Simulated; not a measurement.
Input (CCSDT(Q)/cc-pVDZ):

Input:
```yaml
crystal:
  periodic: [false, false, false]
  atoms:
    - {symbol: B, position_ang: [-0.69494226, 0.24707069, 0.15538589]}
    - {symbol: H, position_ang: [-0.92559151, 0.40235926, 1.32326829]}
    - {symbol: H, position_ang: [-1.55330051, -0.17098782, -0.57242666]}
    - {symbol: F, position_ang: [0.16243627, 1.16574458, -0.40636230]}
    - {symbol: O, position_ang: [0.33986426, -1.19738135, 0.24960728]}
    - {symbol: H, position_ang: [1.12124504, -0.97516407, 0.77560902]}
    - {symbol: H, position_ang: [0.65151778, -1.40421121, -0.64297760]}
basis:
  gaussian:
    orbitals: cc-pVDZ
magnetization: {spin_polarized: false}
correlation: {method: ccsdt_q, electrons: outside_noble_gas}
```

Output:

```
Functional definition: HF
integrals: 0.04 GiB planned
1141 factors; integrals over basis functions are off by at most 1.7e-7 eV
mean field: 0.17 GiB planned
mean field evaluation 1: about -5477.3864 eV, gradient 3.1e1 eV
mean field evaluation 2: about -5477.3882 eV, gradient 3.1e1 eV
mean field evaluation 4: about -5479.3590 eV, gradient 2.6e0 eV
mean field evaluation 8: about -5479.3816 eV, gradient 1.3e-1 eV
mean field evaluation 16: about -5479.3789 eV, gradient 4.1e-1 eV
mean field -5479.38171943 eV, -201.3635641307 hartree, gradient 1.1e-6 eV, S^2 0.000000; 0 other end points of the search recorded, 0 dependent functions left out
3 core orbitals not correlated
reference -5479.38171943 eV, -201.3635641307 hartree; 10, 10 occupied and 49, 49 virtual orbitals, 1141 factors
second order -13.29119539 eV of doubles, -0.00000000 eV of singles
coupled cluster: 1.23 GiB planned
cycle   1  -13.59987299 eV  change   -3.1e-1 eV  update   8.6e-2
cycle   2  -14.04024927 eV  change   -4.4e-1 eV  update   3.7e-2
cycle   3  -14.26249982 eV  change   -2.2e-1 eV  update   1.7e-2
cycle   4  -14.25025583 eV  change    1.2e-2 eV  update   4.7e-3
cycle   5  -14.24155779 eV  change    8.7e-3 eV  update   2.5e-3
cycle   6  -14.24405089 eV  change   -2.5e-3 eV  update   7.6e-4
cycle   7  -14.24466394 eV  change   -6.1e-4 eV  update   3.3e-4
cycle   8  -14.24444899 eV  change    2.1e-4 eV  update   1.5e-4
cycle   9  -14.24432668 eV  change    1.2e-4 eV  update   5.2e-5
cycle  10  -14.24437998 eV  change   -5.3e-5 eV  update   2.1e-5
cycle  11  -14.24433733 eV  change    4.3e-5 eV  update   8.1e-6
cycle  12  -14.24433922 eV  change   -1.9e-6 eV  update   3.7e-6
cycle  13  -14.24433961 eV  change   -3.8e-7 eV  update   1.4e-6
perturbative correction -0.02762081 eV, -0.0010150461 hartree
Total energy: -5493.65367985 eV, -201.8880490022 hartree
```
